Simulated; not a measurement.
Isoelectronic series with 20 electrons, each ion in its NIST ground configuration. All-electron calculation, Dirac Kohn-Sham, BLYP, spin-unpolarised, spherical densities, finite nucleus; open shells fill j = l - 1/2 first; Fermi nuclear charge, rms radius of each element as measured or else 0.836 A^(1/3) + 0.57 fm. Program: a radial shooting solver on a logarithmic mesh with Libxc functionals. Total energies (hartree) and orbital eigenvalues (eV) (* marks an orbital that is empty in some or all of the ions):

| ion | configuration | E (hartree) | 4p1/2* | 4s1/2* | 3d5/2* | 3d3/2 | 3p3/2 | 3p1/2 | 3s1/2 |
|---|---|---|---|---|---|---|---|---|---|
| Ra68+ | [Ar] 3d2 | -19862.3085 | -4792.781 | -4905.103 | -7818.085 | -7995.392 | -8348.597 | -9155.664 | -9411.157 |
| Np73+ | [Ar] 3d2 | -22622.0482 | -5559.340 | -5682.776 | -8951.524 | -9179.986 | -9560.328 | -10629.58 | -10910.28 |
| Cf78+ | [Ar] 3d2 | -25646.3653 | -6403.638 | -6538.381 | -10162.29 | -10452.54 | -10860.73 | -12265.30 | -12571.76 |
| Lr83+ | [Ar] 3d2 | -28967.9053 | -7334.381 | -7480.147 | -11450.62 | -11814.79 | -12251.56 | -14084.93 | -14416.45 |
| Hs88+ | [Ar] 3d2 | -32630.1268 | -8363.001 | -8518.704 | -12816.75 | -13268.58 | -13734.67 | -16117.96 | -16471.71 |

Run times: 5 timed runs behind this needed 0.08 s of wall time each, on one thread (processor not recorded).
